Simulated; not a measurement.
Calculation: PBE0-D3(BJ)/def2-SVP // PBE-D3(BJ)/def2-SVP. Gas-phase values, no solvent. One relaxed conformer stands for a flexible species; it need not be the lowest.

Reference species: (CH2=CHSiO1.5)8 cube (neutral, multiplicity 1).

```
Property                                   Value
--------------------------------------  --------
vertical ionisation energy (Delta-SCF)   8.84 eV
HOMO                                    -7.81 eV
HOMO–LUMO gap                            7.29 eV
```

After one change: the vertical ionisation energy (Delta-SCF) rises by 0.62 eV; the HOMO drops by 0.53 eV; the HOMO–LUMO gap rises by 1.13 eV.

Task: Which change was made? The new species is one of these.
A) (OCH3SiO1.5)8 cube
B) (HSiO1.5)8 cube
C) (ClSiO1.5)8 cube
D) (C2H5SiO1.5)8 cube

Result: A, (OCH3SiO1.5)8 cube
